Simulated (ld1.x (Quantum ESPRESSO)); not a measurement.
## titanium (Ti): PAW pseudisation with PBE, scalar-relativistic reference atom.

ld1.x (Quantum ESPRESSO) 7.5 was run on this input:

```
&input
   title='Ti', zed=22., rel=1, dft='PBE', iswitch=3,
   config='[Ar] 3d2 4s0.5 4p0',
   nld=3, rlderiv=1.90, eminld=-7.0, emaxld=5.0, deld=0.02
 /
 &inputp
   pseudotype=3, lpaw=.true., tm=.true., lloc=-2, rcloc=1.40,
   nlcc=.false.,
   which_augfun='PSQ', rmatch_augfun_nc=.true.,
   file_pseudopw='Ti.UPF', file_wfcaegen='ae.wfc', file_wfcncgen='nc.wfc', file_beta='beta', file_chi='chi', file_wfcusgen='us.wfc'
 /
6
3S  1  0   2.00   0.00  1.30  1.50  0.0
4S  2  0   0.50   0.00  1.30  1.50  0.0
3P  2  1   6.00   0.00  1.45  1.65  0.0
4P  3  1   0.00   0.00  1.45  1.65  0.0
3D  3  2   2.00   0.00  1.30  1.75  0.0
3D  3  2   0.00   0.55  1.30  1.75  0.0
 &test
   configts(1)='3s2 3p6 3d2 4s0.5 4p0'
 /
```

Command:

```bash
ld1.x < Ti.in > Ti.out
```

Resulting log (shortened: banner, matrices, multipoles, cross overlaps and the repeated all-electron block are left out):

```
Program LD1 v.7.5
     --------------------------- All-electron run ----------------------------

     Ti
     scalar relativistic calculation

     atomic number is 22.00
     dft =PBE   lsd =0 sic =0 latt =0  beta=0.20 tr2=1.0E-14
     Exchange-correlation= PBE
                           (   1   4   3   4   0   0   0)
     mesh =1177 r(mesh) = 100.37945 a.u. xmin = -7.00 dx = 0.01250
     1 Ry =  13.60569312 eV, c = 137.03599908

     n l     nl                  e(Ry)          e(Ha)          e(eV)
     1 0     1S 1( 2.00)      -358.7121      -179.3560     -4880.5265
     2 0     2S 1( 2.00)       -40.3020       -20.1510      -548.3364
     2 1     2P 1( 6.00)       -33.4919       -16.7459      -455.6799
     3 0     3S 1( 2.00)        -5.4444        -2.7222       -74.0748
     3 1     3P 1( 6.00)        -3.6972        -1.8486       -50.3036
     3 2     3D 1( 2.00)        -1.1305        -0.5653       -15.3818
     4 0     4S 1( 0.50)        -0.9953        -0.4977       -13.5421
     4 1     4P 1( 0.00)        -0.6946        -0.3473        -9.4502

     final scf error:  6.6E-15 reached in  20 iterations

     Etot =   -1706.152681 Ry,    -853.076340 Ha,  -23213.389797 eV

     Ekin =    1720.560539 Ry,     860.280269 Ha,   23409.418693 eV
     Encl =   -4039.299792 Ry,   -2019.649896 Ha,  -54957.473396 eV
     Eh   =     695.941637 Ry,     347.970819 Ha,    9468.768351 eV
     Exc  =     -83.355066 Ry,     -41.677533 Ha,   -1134.103446 eV

     normalization and overlap integrals

     s(1S/1S) =  1.000000  <r> =   0.0696  <r2> =    0.0065  r(max) =   0.0455
     s(2S/2S) =  1.000000  <r> =   0.3249  <r2> =    0.1248  r(max) =   0.2682
     s(2P/2P) =  1.000000  <r> =   0.2899  <r2> =    0.1037  r(max) =   0.2196
     s(3S/3S) =  1.000000  <r> =   1.0072  <r2> =    1.1699  r(max) =   0.8685
     s(3P/3P) =  1.000000  <r> =   1.0848  <r2> =    1.3857  r(max) =   0.9016
     s(3D/3D) =  1.000000  <r> =   1.4745  <r2> =    2.8135  r(max) =   0.9719
     s(4S/4S) =  1.000000  <r> =   3.0607  <r2> =   10.6212  r(max) =   2.6750
     s(4P/4P) =  1.000000  <r> =   3.6925  <r2> =   15.5001  r(max) =   3.1866

     ------------------------ End of All-electron run ------------------------

     --------------------- Generating PAW atomic setup --------------------

      Generating local potential from pseudized AE potential:
      Matching radius rcloc =   1.4000
      Enforcing V''(0)=0 (lloc=-2)

      Local pseudo, rcloc= 1.396 Estimated cut-off energy=    16.03 Ry

      Computing core charge for PAW:

       r > 0.52 : true rho core
       r < 0.52 : rho core = a sin(br)/r    a=  22.56  b=   5.13

      Integrated core pseudo-charge :   3.01
      Wfc-us  3S rcutus= 1.505  Estimated cut-off energy=    23.30 Ry
      Wfc-us  4S rcutus= 1.505  Estimated cut-off energy=    46.32 Ry
      Wfc-us  3P rcutus= 1.664  Estimated cut-off energy=    30.11 Ry
      Wfc-us  4P rcutus= 1.664  Estimated cut-off energy=    55.62 Ry
      Wfc-us  3D rcutus= 1.749  Estimated cut-off energy=    37.58 Ry
      Wfc-us  3D rcutus= 1.749  Estimated cut-off energy=    61.96 Ry

     Required augmentation: PSQ   radius:    1.750000
      Problem with multipole  5  2:  6  2 l3=  4      0.0000485

     Q pseudized with Bessel functions
     Expected ecutrho=     310.8685 due to l1=  2   l2=  2

     Estimated PAW energy = -182.231806 Ryd

     ------------------- End of pseudopotential generation -------------------

     Computing logarithmic derivative in   1.89691
     Computing logarithmic derivative in   1.89691
     Computing the partial wave expansion
     R is outside the sphere for l=    0 j= 0.00
     R is outside the sphere for l=    0 j= 0.00
     R is outside the sphere for l=    1 j= 0.00
     R is outside the sphere for l=    1 j= 0.00
     R is outside the sphere for l=    2 j= 0.00
     R is outside the sphere for l=    2 j= 0.00

     ---------------------- Testing the pseudopotential ----------------------

     Ti
     scalar relativistic calculation

     atomic number is 22.00   valence charge is 12.00
     dft = SLA  PW   PBX  PBC   lsd =0 sic =0 latt =0  beta=0.20 tr2=1.0E-14
     mesh =1177 r(mesh) = 100.37945 xmin = -7.00 dx = 0.01250

     n l     nl             e AE (Ry)        e PS (Ry)    De AE-PS (Ry)
     1 0     3S   1( 2.00)       -5.44440       -5.44438       -0.00002
     2 1     3P   1( 6.00)       -3.69724       -3.69723       -0.00001
     3 2     3D   1( 2.00)       -1.13054       -1.13054       -0.00001
     2 0     4S   1( 0.50)       -0.99533       -0.99532       -0.00001
     3 1     4P   1( 0.00)       -0.69457       -0.69457       -0.00001

     eps = 8.9E-15  iter =  7

     Etot =   -1706.152681 Ry,    -853.076340 Ha,  -23213.389797 eV
     Etotps =  -182.231804 Ry,     -91.115902 Ha,   -2479.389996 eV

     Ekin =     135.885340 Ry,      67.942670 Ha,    1848.814229 eV
     Encl =    -318.431934 Ry,    -159.215967 Ha,   -4332.487179 eV
     Ehrt =      83.669885 Ry,      41.834943 Ha,    1138.386785 eV
     Ecxc =     -83.355094 Ry,     -41.677547 Ha,   -1134.103831 eV

     ---------------------- End of pseudopotential test ----------------------
```

Generation and configuration tests took about 1.3 s on one core of a shared server CPU.

Transferability test of the new file with ld1.x, input:

```
&input
   title='Ti', zed=22., rel=1, dft='PBE', iswitch=2,
   config='[Ar] 3d2 4s0.5 4p0'
 /
 &test
   file_pseudo='Ti.UPF', nconf=8,
   configts(1)='3s2 3p6 3d2 4s0.5 4p0',
   configts(2)='3s2 3p6 3d2 4s2 4p0',
   configts(3)='3s2 3p6 3d2 4s1 4p0',
   configts(4)='3s2 3p6 3d2 4s0 4p0',
   configts(5)='3s1 3p6 3d2 4s2 4p0',
   configts(6)='3s2 3p6 3d0 4s0 4p0',
   configts(7)='3s2 3p6 3d1 4s2 4p1',
   configts(8)='3s2 3p6 3d2 4s0 4p2'
 /
```

```bash
ld1.x < Ti.test.in > Ti.test.out
```

Pseudopotential blocks of its output, shortened (energy terms left out):

```
     ---------------------- Testing the pseudopotential ----------------------

     n l     nl             e AE (Ry)        e PS (Ry)    De AE-PS (Ry)
     1 0     3S   1( 2.00)       -5.44440       -5.44438       -0.00002
     2 1     3P   1( 6.00)       -3.69724       -3.69723       -0.00001
     3 2     3D   1( 2.00)       -1.13054       -1.13054       -0.00001
     2 0     4S   1( 0.50)       -0.99533       -0.99532       -0.00001
     3 1     4P   1( 0.00)       -0.69457       -0.69457       -0.00001

     eps = 8.9E-15  iter =  7

     Etot =   -1706.152681 Ry,    -853.076340 Ha,  -23213.389797 eV
     Etotps =  -182.231804 Ry,     -91.115902 Ha,   -2479.389996 eV

     ---------------------- End of pseudopotential test ----------------------

          ---------------------- Testing the pseudopotential ----------------------

     n l     nl             e AE (Ry)        e PS (Ry)    De AE-PS (Ry)
     1 0     3S   1( 2.00)       -4.60347       -4.60335       -0.00012
     2 1     3P   1( 6.00)       -2.85621       -2.85608       -0.00014
     3 2     3D   1( 2.00)       -0.31302       -0.31307        0.00006
     2 0     4S   1( 2.00)       -0.32830       -0.32832        0.00003
     3 1     4P   1( 0.00)       -0.10777       -0.10777        0.00000

     eps = 2.3E-15  iter = 27

     Etot =   -1707.131133 Ry,    -853.565567 Ha,  -23226.702321 eV
     Etotps =  -183.210344 Ry,     -91.605172 Ha,   -2492.703717 eV
     dEtot_ae =      -0.978452 Ry
     dEtot_ps =      -0.978540 Ry,   Delta E=       0.000088 Ry

     ---------------------- End of pseudopotential test ----------------------

          ---------------------- Testing the pseudopotential ----------------------

     n l     nl             e AE (Ry)        e PS (Ry)    De AE-PS (Ry)
     1 0     3S   1( 2.00)       -5.13888       -5.13881       -0.00007
     2 1     3P   1( 6.00)       -3.39209       -3.39202       -0.00006
     3 2     3D   1( 2.00)       -0.83550       -0.83552        0.00002
     2 0     4S   1( 1.00)       -0.76075       -0.76076        0.00001
     3 1     4P   1( 0.00)       -0.48549       -0.48549        0.00000

     eps = 1.0E-14  iter = 17

     Etot =   -1706.591160 Ry,    -853.295580 Ha,  -23219.355616 eV
     Etotps =  -182.670314 Ry,     -91.335157 Ha,   -2485.356229 eV
     dEtot_ae =      -0.438480 Ry
     dEtot_ps =      -0.438510 Ry,   Delta E=       0.000030 Ry

     ---------------------- End of pseudopotential test ----------------------

          ---------------------- Testing the pseudopotential ----------------------

     n l     nl             e AE (Ry)        e PS (Ry)    De AE-PS (Ry)
     1 0     3S   1( 2.00)       -5.77330       -5.77338        0.00008
     2 1     3P   1( 6.00)       -4.02515       -4.02523        0.00008
     3 2     3D   1( 2.00)       -1.44648       -1.44648       -0.00000
     2 0     4S   1( 0.00)       -1.24186       -1.24185       -0.00002
     3 1     4P   1( 0.00)       -0.91224       -0.91221       -0.00003

     eps = 5.8E-15  iter = 17

     Etot =   -1705.593615 Ry,    -852.796807 Ha,  -23205.783315 eV
     Etotps =  -181.672714 Ry,     -90.836357 Ha,   -2471.783193 eV
     dEtot_ae =       0.559066 Ry
     dEtot_ps =       0.559090 Ry,   Delta E=      -0.000024 Ry

     ---------------------- End of pseudopotential test ----------------------

          ---------------------- Testing the pseudopotential ----------------------

     n l     nl             e AE (Ry)        e PS (Ry)    De AE-PS (Ry)
     1 0     3S   1( 1.00)       -5.67846       -5.68014        0.00168
     2 1     3P   1( 6.00)       -3.90641       -3.90762        0.00121
     3 2     3D   1( 2.00)       -1.26067       -1.26082        0.00016
     2 0     4S   1( 2.00)       -0.89174       -0.89175        0.00001
     3 1     4P   1( 0.00)       -0.57537       -0.57555        0.00018

     eps = 5.5E-15  iter = 15

     Etot =   -1702.011602 Ry,    -851.005801 Ha,  -23157.047552 eV
     Etotps =  -178.089579 Ry,     -89.044790 Ha,   -2423.032165 eV
     dEtot_ae =       4.141079 Ry
     dEtot_ps =       4.142224 Ry,   Delta E=      -0.001146 Ry

     ---------------------- End of pseudopotential test ----------------------
```

The test run then stopped with an error in new_paw_hamiltonian: “negative rho”.
